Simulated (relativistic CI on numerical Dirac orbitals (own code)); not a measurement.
## Crystal-field levels of No3+, 5f13

Calculated by Dirac-Coulomb-Breit CI, KLI orbitals optimised for each configuration, a model potential for QED, valence Slater integrals scaled by 0.85, one configuration in a parametric crystal field (own radial code).

Field parameters in Wybourne normalisation; cubic f-shell fields have B⁴₄ = √(5/14) B⁴₀ and B⁶₄ = −√(7/2) B⁶₀. The field is a parameter set, without covalency.

S is read from ⟨S²⟩ = S(S + 1).

Levels (cm⁻¹, degeneracy): 0 (2), 1733 (4), 2938 (2), 19349 (4), 21139 (2).

(1) Which field gives this pattern?
A. Oh, B40 = -1700, B60 = 1400 cm⁻¹
B. Oh, B40 = 6640, B60 = 1920 cm⁻¹
C. Oh, B40 = -2760, B60 = -1150 cm⁻¹

Results:

(1) B. Oh, B40 = 6640, B60 = 1920 cm⁻¹, ground level with S = 0.50.
